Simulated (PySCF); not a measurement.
PySCF input (M06-2X/def2-TZVPD):

```python
from pyscf import gto, scf, dft

mol = gto.M(
    atom='''
    Cl   -0.00000000   -0.00000000   -1.35630350
    Ge    0.00000000    0.00000000    0.72053623
    ''',
    basis='def2-tzvpd',
    charge=1,
    spin=0,
    verbose=4,
)

mf = dft.RKS(mol, xc='m062x').density_fit(auxbasis='def2-universal-jkfit')
mf.grids.level = 4
mf.conv_tol = 1e-9
mf.max_cycle = 100
mf.max_memory = 1500
mf.kernel()
if not mf.converged:
    mf = mf.newton()
    mf.kernel(mf.make_rdm1())
mf.analyze()
```

Output:

```
PySCF version 2.14.0

[INPUT] verbose = 4
[INPUT] num. atoms = 2
[INPUT] num. electrons = 48
[INPUT] charge = 1
[INPUT] spin (= nelec alpha-beta = 2S) = 0
[INPUT] symmetry False subgroup None
[INPUT] Mole.unit = angstrom
[INPUT] Symbol           X                Y                Z      unit          X                Y                Z       unit  Magmom
[INPUT]  1 Cl     0.000000000000   0.000000000000  -1.356303500000 AA    0.000000000000   0.000000000000  -2.563042156789 Bohr   0.0
[INPUT]  2 Ge     0.000000000000   0.000000000000   0.720536230000 AA    0.000000000000   0.000000000000   1.361616137527 Bohr   0.0

nuclear repulsion = 138.610793400259
number of shells = 34
number of NR pGTOs = 178
number of NR cGTOs = 100
basis = def2-tzvpd
ecp = {}

******** <class 'pyscf.df.df_jk.DFRKS'> ********
method = DFRKS
initial guess = minao
damping factor = 0
level_shift factor = 0
DIIS = <class 'pyscf.scf.diis.CDIIS'>
diis_start_cycle = 1
diis_space = 8
diis_damp = 0
SCF conv_tol = 1e-09
SCF conv_tol_grad = None
SCF max_cycles = 100
direct_scf = False
XC library pyscf.dft.libxc version 7.1.2
    S. Lehtola, C. Steigemann, M. J. T. Oliveira, and M. A. L. Marques,  SoftwareX 7, 1–5 (2018)
XC functionals = m062x
    Y. Zhao and D. G. Truhlar,  Theor. Chem. Acc. 120, 215 (2008)
    Y. Zhao and D. G. Truhlar,  Theor. Chem. Acc. 120, 215 (2008)
radial grids:
    Treutler-Ahlrichs [JCP 102, 346 (1995); DOI:10.1063/1.469408] (M4) radial grids

becke partition: Becke, JCP 88, 2547 (1988); DOI:10.1063/1.454033
pruning grids: <function nwchem_prune>
grids dens level: 4
symmetrized grids: False
atomic radii adjust function: <function treutler_atomic_radii_adjust>
small_rho_cutoff = 0
Set gradient conv threshold to 3.16228e-05
Initial guess from minao.
tot grids = 58880
******** <class 'pyscf.df.df.DF'> ********
auxbasis = def2-universal-jkfit
init E= -2536.62248061026
  HOMO = -0.330324713790013  LUMO = -0.0900629676423173  gap/eV = 6.53786
cycle= 1 E= -2536.86570677803  delta_E= -0.243  |g|= 0.543  |ddm|= 1.35
  HOMO = -0.609006248149474  LUMO = -0.374296698382158  gap/eV = 6.38677
cycle= 2 E= -2536.84199586074  delta_E= 0.0237  |g|= 0.704  |ddm|= 1.13
  HOMO = -0.642437740349961  LUMO = -0.327618891549084  gap/eV = 8.56666
cycle= 3 E= -2536.93857128899  delta_E= -0.0966  |g|= 0.0692  |ddm|= 0.536
  HOMO = -0.628733459776535  LUMO = -0.316700004191066  gap/eV = 8.49086
cycle= 4 E= -2536.93929783913  delta_E= -0.000727  |g|= 0.0235  |ddm|= 0.0865
  HOMO = -0.627428064540431  LUMO = -0.312207251459402  gap/eV = 8.57760
cycle= 5 E= -2536.9394347206  delta_E= -0.000137  |g|= 0.00501  |ddm|= 0.0288
  HOMO = -0.627784124981495  LUMO = -0.312944623540829  gap/eV = 8.56722
cycle= 6 E= -2536.9394428359  delta_E= -8.12e-06  |g|= 0.00157  |ddm|= 0.00678
  HOMO = -0.627746848532605  LUMO = -0.312910161880038  gap/eV = 8.56714
cycle= 7 E= -2536.93944344795  delta_E= -6.12e-07  |g|= 0.000261  |ddm|= 0.00197
  HOMO = -0.627768104906812  LUMO = -0.31294598560801  gap/eV = 8.56675
cycle= 8 E= -2536.93944348901  delta_E= -4.11e-08  |g|= 6.85e-05  |ddm|= 0.000608
  HOMO = -0.627759506676486  LUMO = -0.312947569943615  gap/eV = 8.56647
cycle= 9 E= -2536.93944349148  delta_E= -2.47e-09  |g|= 6.8e-06  |ddm|= 0.000136
  HOMO = -0.627759448404549  LUMO = -0.312948433932039  gap/eV = 8.56644
cycle= 10 E= -2536.93944349152  delta_E= -3.91e-11  |g|= 1.01e-06  |ddm|= 1.51e-05
  HOMO = -0.627759143905902  LUMO = -0.312948077058498  gap/eV = 8.56645
Extra cycle  E= -2536.93944349152  delta_E= -1.36e-12  |g|= 9.35e-07  |ddm|= 2.49e-06
converged SCF energy = -2536.93944349152
**** SCF Summaries ****
Total Energy =                       -2536.939443491522525
Nuclear Repulsion Energy =             138.610793400259155
One-electron Energy =                -3792.922500598536317
Two-electron Energy =                 1117.372263706754438
Two-electron Coulomb Energy =         1224.460406124827614
DFT Exchange-Correlation Energy =     -107.088142418073147
HOMO-LUMO gap [eV] =                     8.566445463352732
**** MO energy ****
MO #1   energy= -401.363397641512  occ= 2
MO #2   energy= -102.894920616863  occ= 2
MO #3   energy= -50.8698483842662  occ= 2
MO #4   energy= -45.3936425019034  occ= 2
MO #5   energy= -45.3936425019034  occ= 2
MO #6   energy= -45.3911636932667  occ= 2
MO #7   energy= -10.0575512239462  occ= 2
MO #8   energy= -7.77697507207723  occ= 2
MO #9   energy= -7.77507999659321  occ= 2
MO #10  energy= -7.77507999659318  occ= 2
MO #11  energy= -6.83533320789251  occ= 2
MO #12  energy= -4.99822439027189  occ= 2
MO #13  energy= -4.99822439027189  occ= 2
MO #14  energy= -4.99022016366164  occ= 2
MO #15  energy= -1.73679818085957  occ= 2
MO #16  energy= -1.73679553640197  occ= 2
MO #17  energy= -1.72926065459412  occ= 2
MO #18  energy= -1.72926065459411  occ= 2
MO #19  energy= -1.72922793415104  occ= 2
MO #20  energy= -1.17168175546723  occ= 2
MO #21  energy= -0.810255398018651 occ= 2
MO #22  energy= -0.646014591908483 occ= 2
MO #23  energy= -0.646014591908478 occ= 2
MO #24  energy= -0.627759143905902 occ= 2
MO #25  energy= -0.312948077058498 occ= 0
MO #26  energy= -0.312948077058493 occ= 0
MO #27  energy= -0.187473646349737 occ= 0
MO #28  energy= -0.135828772535788 occ= 0
MO #29  energy= -0.0863604488971478 occ= 0
MO #30  energy= -0.0863598695297645 occ= 0
MO #31  energy= -0.0862556032851854 occ= 0
MO #32  energy= -0.0862556032851624 occ= 0
MO #33  energy= -0.0757087621892839 occ= 0
MO #34  energy= -0.0488394351637695 occ= 0
MO #35  energy= -0.0488394351637512 occ= 0
MO #36  energy= -0.0459862084588502 occ= 0
MO #37  energy= 0.0128271285924129 occ= 0
MO #38  energy= 0.0455900688943656 occ= 0
MO #39  energy= 0.0455905463308853 occ= 0
MO #40  energy= 0.0561741255815478 occ= 0
MO #41  energy= 0.0561741255815727 occ= 0
MO #42  energy= 0.0941037464143939 occ= 0
MO #43  energy= 0.125302237213726  occ= 0
MO #44  energy= 0.125303787040922  occ= 0
MO #45  energy= 0.189775910845405  occ= 0
MO #46  energy= 0.191103844523676  occ= 0
MO #47  energy= 0.191103844523688  occ= 0
MO #48  energy= 0.205576168568671  occ= 0
MO #49  energy= 0.205576168568718  occ= 0
MO #50  energy= 0.293237837981729  occ= 0
MO #51  energy= 0.314746816858864  occ= 0
MO #52  energy= 0.36585523851048   occ= 0
MO #53  energy= 0.365855238510497  occ= 0
MO #54  energy= 0.43628144175921   occ= 0
MO #55  energy= 0.436283700522356  occ= 0
MO #56  energy= 0.436294170418431  occ= 0
MO #57  energy= 0.436294170418454  occ= 0
MO #58  energy= 0.457032802893013  occ= 0
MO #59  energy= 0.556764321333908  occ= 0
MO #60  energy= 0.771867220671382  occ= 0
MO #61  energy= 0.771867220671384  occ= 0
MO #62  energy= 0.783097020829589  occ= 0
MO #63  energy= 0.783110149091263  occ= 0
MO #64  energy= 0.806511312303577  occ= 0
MO #65  energy= 0.806511312303636  occ= 0
MO #66  energy= 0.809263084722527  occ= 0
MO #67  energy= 0.80926790763509   occ= 0
MO #68  energy= 0.872595253900133  occ= 0
MO #69  energy= 0.97715993277831   occ= 0
MO #70  energy= 1.00762380555701   occ= 0
MO #71  energy= 1.00762380555701   occ= 0
MO #72  energy= 1.18216248819166   occ= 0
MO #73  energy= 1.73276031160001   occ= 0
MO #74  energy= 1.73279018025112   occ= 0
MO #75  energy= 1.75446810974635   occ= 0
MO #76  energy= 1.75446810974635   occ= 0
MO #77  energy= 1.78594577317675   occ= 0
MO #78  energy= 1.87850776792513   occ= 0
MO #79  energy= 1.87850776792514   occ= 0
MO #80  energy= 1.9185044845729    occ= 0
MO #81  energy= 1.9185361358033    occ= 0
MO #82  energy= 2.09799946035106   occ= 0
MO #83  energy= 2.09799946035108   occ= 0
MO #84  energy= 2.16910725757583   occ= 0
MO #85  energy= 2.16980817724246   occ= 0
MO #86  energy= 2.16980817724247   occ= 0
MO #87  energy= 2.43394801057465   occ= 0
MO #88  energy= 2.45811923397362   occ= 0
MO #89  energy= 2.45812599477935   occ= 0
MO #90  energy= 2.59221241553945   occ= 0
MO #91  energy= 2.59221241553948   occ= 0
MO #92  energy= 2.71545073895699   occ= 0
MO #93  energy= 3.55883353304745   occ= 0
MO #94  energy= 3.55883353304748   occ= 0
MO #95  energy= 4.12355556126139   occ= 0
MO #96  energy= 5.19994647917237   occ= 0
MO #97  energy= 10.6228990148786   occ= 0
MO #98  energy= 10.6228990148787   occ= 0
MO #99  energy= 10.9666374460617   occ= 0
MO #100 energy= 24.9731198654067   occ= 0
 ** Mulliken pop on meta-lowdin orthogonal AOs  **
 ** Mulliken pop  **
pop of  0 Cl 1s           1.99999
pop of  0 Cl 2s           1.99975
pop of  0 Cl 3s           1.85930
pop of  0 Cl 4s           0.00118
pop of  0 Cl 5s           0.00085
pop of  0 Cl 6s           0.00025
pop of  0 Cl 2px          1.99998
pop of  0 Cl 2py          1.99998
pop of  0 Cl 2pz          1.99997
pop of  0 Cl 3px          1.79900
pop of  0 Cl 3py          1.79900
pop of  0 Cl 3pz          1.53900
pop of  0 Cl 4px          0.00151
pop of  0 Cl 4py          0.00151
pop of  0 Cl 4pz          0.00545
pop of  0 Cl 5px          0.00068
pop of  0 Cl 5py          0.00068
pop of  0 Cl 5pz          0.00061
pop of  0 Cl 6px          0.00042
pop of  0 Cl 6py          0.00042
pop of  0 Cl 6pz          0.00004
pop of  0 Cl 7px          0.00017
pop of  0 Cl 7py          0.00017
pop of  0 Cl 7pz          0.00005
pop of  0 Cl 3dxy         0.00000
pop of  0 Cl 3dyz         0.00844
pop of  0 Cl 3dz^2        0.01428
pop of  0 Cl 3dxz         0.00844
pop of  0 Cl 3dx2-y2      0.00000
pop of  0 Cl 4dxy         0.00000
pop of  0 Cl 4dyz         0.00098
pop of  0 Cl 4dz^2        0.00146
pop of  0 Cl 4dxz         0.00098
pop of  0 Cl 4dx2-y2      0.00000
pop of  0 Cl 5dxy         0.00000
pop of  0 Cl 5dyz         0.00001
pop of  0 Cl 5dz^2        0.00014
pop of  0 Cl 5dxz         0.00001
pop of  0 Cl 5dx2-y2      0.00000
pop of  0 Cl 4f-3         0.00000
pop of  0 Cl 4f-2         0.00000
pop of  0 Cl 4f-1         0.00039
pop of  0 Cl 4f+0         0.00083
pop of  0 Cl 4f+1         0.00039
pop of  0 Cl 4f+2         0.00000
pop of  0 Cl 4f+3         0.00000
pop of  1 Ge 1s           1.99998
pop of  1 Ge 2s           1.99966
pop of  1 Ge 3s           1.99860
pop of  1 Ge 4s           1.87280
pop of  1 Ge 5s           0.00665
pop of  1 Ge 6s           0.00175
pop of  1 Ge 7s           0.00091
pop of  1 Ge 2px          1.99996
pop of  1 Ge 2py          1.99996
pop of  1 Ge 2pz          1.99996
pop of  1 Ge 3px          1.99981
pop of  1 Ge 3py          1.99981
pop of  1 Ge 3pz          1.99985
pop of  1 Ge 4px          0.17683
pop of  1 Ge 4py          0.17683
pop of  1 Ge 4pz          0.67212
pop of  1 Ge 5px          0.00213
pop of  1 Ge 5py          0.00213
pop of  1 Ge 5pz          0.01378
pop of  1 Ge 6px          0.00029
pop of  1 Ge 6py          0.00029
pop of  1 Ge 6pz          0.00058
pop of  1 Ge 3dxy         1.99999
pop of  1 Ge 3dyz         1.99992
pop of  1 Ge 3dz^2        1.99978
pop of  1 Ge 3dxz         1.99992
pop of  1 Ge 3dx2-y2      1.99999
pop of  1 Ge 4dxy         0.00000
pop of  1 Ge 4dyz         0.00477
pop of  1 Ge 4dz^2        0.00580
pop of  1 Ge 4dxz         0.00477
pop of  1 Ge 4dx2-y2      0.00000
pop of  1 Ge 5dxy         0.00000
pop of  1 Ge 5dyz         0.00271
pop of  1 Ge 5dz^2        0.00331
pop of  1 Ge 5dxz         0.00271
pop of  1 Ge 5dx2-y2      0.00000
pop of  1 Ge 6dxy         0.00000
pop of  1 Ge 6dyz         0.00004
pop of  1 Ge 6dz^2        0.00019
pop of  1 Ge 6dxz         0.00004
pop of  1 Ge 6dx2-y2      0.00000
pop of  1 Ge 7dxy         0.00000
pop of  1 Ge 7dyz         0.00053
pop of  1 Ge 7dz^2        0.00015
pop of  1 Ge 7dxz         0.00053
pop of  1 Ge 7dx2-y2      0.00000
pop of  1 Ge 4f-3         0.00000
pop of  1 Ge 4f-2         0.00000
pop of  1 Ge 4f-1         0.00146
pop of  1 Ge 4f+0         0.00097
pop of  1 Ge 4f+1         0.00146
pop of  1 Ge 4f+2         0.00000
pop of  1 Ge 4f+3         0.00000
 ** Mulliken atomic charges  **
charge of    0Cl =     -0.04630
charge of    1Ge =      1.04630

WARN: System has nonzero charge 1; the dipole moment is origin-dependent.
Location of origin: [0. 0. 0.]

Dipole moment(X, Y, Z, Debye): -0.00000,  0.00000,  2.39937
```
